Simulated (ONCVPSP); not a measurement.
**Am: one change to an ONCV potential, before and after**

* Element: Am (Z = 95)
* Generator: ONCVPSP 4.0.1
* Type: optimised norm-conserving Vanderbilt (ONCV)
* Functional: PBE
* Relativity: scalar-relativistic
* Frozen core: [Rn] 5f6
* Valence charge: 3
* Reference configuration: 6d1 7s2
* Partial waves: 7s: rc 3.05 bohr, ncon 4, nbas 8, qcut 1.9 1/bohr, 2 projectors, debl 0.7 Ha; p scattering state at 0.16 Ha: rc 3.55 bohr, ncon 4, nbas 7, qcut 2.5 1/bohr, 2 projectors, debl 2.2 Ha; 6d: rc 3.35 bohr, ncon 3, nbas 8, qcut 4.2 1/bohr, 1 projector
* Local potential: polynomial inside 1.90 bohr (lpopt 2, dvloc0 3 Ha)
* Core correction: Teter function, fcfact 5.25, rcfact 1.3

In the p channel the program set the typed energies aside and used 0.050, 2.250 Ha.

All-electron outer shells of the reference configuration (PBE, scalar-relativistic, ld1.x):

```json
{"shell": "5f", "level (eV)": "-5.99", "outermost node (bohr)": "0.41", "outermost maximum (bohr)": "0.95"}
{"shell": "7s", "level (eV)": "-4.45", "outermost node (bohr)": "1.64", "outermost maximum (bohr)": "3.31"}
{"shell": "6d", "level (eV)": "-2.10", "outermost node (bohr)": "1.00", "outermost maximum (bohr)": "2.27"}
```

Change: core correction Teter function, fcfact 2.8, rcfact 1.3.

Cutoffs: the cutoffs (Ha) at which the residual kinetic energy of the hardest occupied pseudo-wave falls to 1 and 0.1 mHa per electron; they do not see the model core or the augmentation charge, which bear on the density cutoff. Errors are all-electron minus pseudo energies relative to the spin-unpolarised reference configuration.

How do hardness, ghosts and transferability respond?

The potential gets neither clearly harder nor softer (5.2 Ha and 8.3 Ha → 5.2 Ha and 8.3 Ha); of the 4 tests that both files solve, the error grows in 0 and shrinks in 4 by more than 15 % and 0.3 meV (median size 23.3 → 8.5 meV); neither file shows a bound ghost. A model core, the more so a compact one, raises the density cutoff, which this test does not measure.

```tsv
quantity	base	changed
cutoff, loose	5.2 Ha	5.2 Ha
cutoff, tight	8.3 Ha	8.3 Ha
bound ghosts	none	none
GHOST(+) flags under 300 eV	s at 35.3 eV, p at 68.1 eV	s at 35.3 eV, p at 68.1 eV
error for 6d1 7s1, meV [ΔE 7.03 eV]	-31	-16
error for 6d1 7s0, meV [ΔE 19.68 eV]	-125	-8.3
error for 6d1 7s1.5, meV [ΔE 2.85 eV]	-7.0	-4.4
error for 6d1 7s1 7p1, meV [ΔE 3.46 eV]	-16	-8.7
s: phases at 3.10 bohr within 0.05 rad from the reference energy up to (Ha; the scan ends near 5)	1.2	1.2
p: phases at 3.60 bohr within 0.05 rad from the reference energy up to (Ha; the scan ends near 5)	1.6	1.6
d: phases at 3.39 bohr within 0.05 rad from the reference energy up to (Ha; the scan ends near 5)	0.8	0.8
rms error of d²Exc/dni dnj with the model core, mHa	2.84	5.26
```

Base: The cutoffs count occupied waves only; projector 2 of the p channel, the hardest unoccupied one, needs 14 Ha at the loose tolerance. Changed file: The cutoffs count occupied waves only; projector 2 of the p channel, the hardest unoccupied one, needs 14 Ha at the loose tolerance.

The phases are scanned on a grid, which can step over a narrow ghost, so a range of agreement may be shorter than given.

Timing: of two timed runs behind this, the shorter took 5.4 s of wall time and the longer 5.5 s, on one thread (processor not recorded).
